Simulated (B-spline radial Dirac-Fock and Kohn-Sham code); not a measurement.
**Core and valence levels of Ts**

System: the free tennessine atom, configuration [Rn] 5f14 6d10 7s2 7p5 (predicted ground configuration); nuclear rms radius 6.1289 fm (A = 294).

The run's input, task.json:

```json
{"items": [{
  "Z": 117,
  "q": 0,
  "cfg": [[1, 0, 2], [2, 0, 2], [2, 1, 6], [3, 0, 2], [3, 1, 6], [3, 2, 10], [4, 0, 2], [4, 1, 6], [4, 2, 10], [4, 3, 14], [5, 0, 2], [5, 1, 6], [5, 2, 10], [5, 3, 14], [6, 0, 2], [6, 1, 6], [6, 2, 10], [7, 0, 2], [7, 1, 5]],
  "A": 294,
  "rrms": 6.1289,
  "do": ["binding"],
  "screen": [7, 1]
}]}
```

Command: `python xray_run.py task.json out`

Ground-state iterations (step, energy in Ha, error):

```
  1 -53480.42717317 1.08e+01
  2 -53491.54740793 5.98e-01
  3 -53492.21056902 2.28e-01
  4 -53492.26860091 9.67e-02
  5 -53492.27661606 1.70e-02
  6 -53492.27731323 2.18e-03
  7 -53492.27733889 2.68e-04
  8 -53492.27734040 8.21e-05
  9 -53492.27734069 3.31e-05
 10 -53492.27734072 2.64e-06
 11 -53492.27734072 2.40e-07
```

Level of theory: relaxed Dirac-Fock hole states (ΔSCF) with Breit and QED corrections and a finite nucleus; a radial B-spline solver. The model has no electron correlation. Energies are counted from the vacuum level. Subshells whose hole state is unreliable or did not converge are left out.

All terms are in eV, carry their sign (relaxation lowers the binding energy) and add up to the binding energy; ⟨r⟩ is the mean radius of the orbital in the initial state.

```csv
subshell,−ε (Koopmans),relaxation,Gaunt,retardation,self-energy,vacuum polarisation,binding energy,⟨r⟩ (bohr)
K (1s),217360.6,-141.02,-1295.97,121.74,-1013.18,390.28,215422.5,0.009
L1 (2s),45431.2,-82.49,-187.90,16.75,-203.20,80.32,45054.6,0.037
L2 (2p1/2),44401.1,-91.80,-307.42,18.89,-55.92,24.40,43989.2,0.028
L3 (2p3/2),30368.8,-76.61,-156.47,43.38,-16.82,-2.05,30160.2,0.042
M1 (3s),12429.5,-48.83,-42.11,4.26,-45.96,19.46,12316.3,0.098
M2 (3p1/2),11900.1,-51.56,-65.96,3.07,-13.72,6.58,11778.6,0.090
M3 (3p3/2),8458.9,-43.53,-32.69,9.57,-5.18,-0.69,8386.4,0.116
M4 (3d3/2),7608.6,-48.43,-26.28,2.87,2.14,-0.75,7538.2,0.099
M5 (3d5/2),7059.8,-46.26,-18.66,3.09,0.94,-0.67,6998.3,0.105
N1 (4s),3701.6,-26.16,-11.19,1.12,-13.19,5.65,3657.8,0.211
N2 (4p1/2),3433.5,-26.82,-17.49,0.72,-3.69,1.89,3388.1,0.206
N3 (4p3/2),2430.2,-22.59,-7.61,2.54,-1.32,-0.26,2400.9,0.251
N4 (4d3/2),2008.1,-23.46,-5.12,0.44,0.73,-0.27,1980.4,0.243
N5 (4d5/2),1854.0,-22.44,-3.14,0.54,0.40,-0.24,1829.1,0.254
N6 (4f5/2),1302.9,-24.36,-0.80,-0.17,0.80,-0.21,1278.2,0.233
N7 (4f7/2),1257.5,-23.82,0.12,-0.14,0.63,-0.20,1234.1,0.239
O1 (5s),1037.1,-13.30,-2.94,0.26,-3.91,1.69,1018.9,0.417
O2 (5p1/2),911.4,-13.19,-4.60,0.12,-0.99,0.53,893.3,0.422
O3 (5p3/2),617.0,-10.81,-1.67,0.67,-0.30,-0.10,604.8,0.507
O4 (5d3/2),430.5,-10.35,-0.82,0.05,0.27,-0.09,419.5,0.531
O5 (5d5/2),389.4,-9.82,-0.32,0.08,0.18,-0.09,379.4,0.556
O6 (5f5/2),161.9,-8.87,0.32,-0.10,0.24,-0.06,153.4,0.620
O7 (5f7/2),152.4,-8.63,0.50,-0.09,0.20,-0.06,144.4,0.634
P1 (6s),228.3,-5.69,-0.60,0.03,-1.03,0.45,221.5,0.832
P2 (6p1/2),178.0,-5.39,-0.96,-0.01,-0.21,0.13,171.5,0.875
P4 (6d3/2),42.34,-3.15,0.00,-0.02,0.08,-0.03,39.23,1.309
P5 (6d5/2),35.76,-2.85,0.07,-0.01,0.06,-0.02,33.01,1.390
Q1 (7s),31.15,-1.35,-0.06,-0.01,-0.18,0.08,29.64,1.913
"Q2,3 (7p)",10.78,-0.66,-0.04,0.00,0.00,0.00,10.09,3.137
```

For the deepest level, K (1s), the Breit terms make up -0.545 % of the binding energy, QED -0.289 % and orbital relaxation -0.065 %.

Spin-orbit splittings: 2p 13829.0 eV, 3p 3392.2 eV, 3d 539.9 eV, 4p 987.2 eV, 4d 151.3 eV, 4f 44.12 eV, 5p 288.5 eV, 5d 40.11 eV.

Values without a named source are computed, but for edge energies of neutral atoms, which are taken from tables.
